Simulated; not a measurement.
Computed with an electronic-structure code on PBE0-D4/def2-TZVP structures; ΔE is electronic, products minus reactants. CCSD(T)/CBS is the MP2 limit (def2-TZVPP, def2-QZVPP) plus CCSD(T) − MP2 in def2-TZVPP, frozen cores. This one scheme is used for every species. Functionals use def2-TZVPP. B3LYP here is the variant with VWN-RPA as its local correlation; programs differ in this. Each species was taken in one conformer, which may not be the lowest.

Reaction (ligand exchange at the Si–O bond): `O[SiH2]OC(O)F` + H–F → `OC(F)O[SiH2]F` + H₂O

```tsv
level	ΔE (kcal/mol)
r2SCAN-D4	-9.3
PBE0-D4	-8.8
PBE	-9.3
r2SCAN	-9.5
B3LYP	-10.4
HF/def2-QZVPP	-11.6
MP2/def2-QZVPP	-9.0
HF/CBS(def2)	-11.7
```

What does CCSD(T)/CBS give? (Best estimate.)

The calculation gave: -9.3 kcal/mol. The listed levels differ from it by 0.0, 0.5, 0.0, -0.2, -1.1, -2.3, 0.3, -2.4 kcal/mol.

Largest T1 diagnostic among the species: 0.012.

The D4 term adds +0.9 kcal/mol with B3LYP and +0.5 kcal/mol with PBE0; it sums over pairs of atoms, weighted by their polarisabilities, and B3LYP, whose exchange is more repulsive, gets the larger term. In def2-TZVPP, CCSD(T) changes the Hartree–Fock value by +2.3 kcal/mol (the triples alone add +0.4 kcal/mol) and MP2 changes it by +2.6 kcal/mol.

CCSD(T)/CBS has its own doubt, a few kJ/mol and more with outer-core shells, so smaller differences from it don't rank the levels.

Wall-clock times of runs on species here (2 to 11 atoms): PBE0-D4/def2-TZVP vibrational analysis (2 runs), 0.8 to 1.2 s each on 2 threads; CCSD(T)/def2-TZVPP single point (4 runs), 0.25 s to 5.9 min each on 2 to 4 threads. They ran on Arm Neoverse V1 or Intel Xeon Platinum 8488C (where recorded). Some hosts were shared with other jobs. The program was a development build.
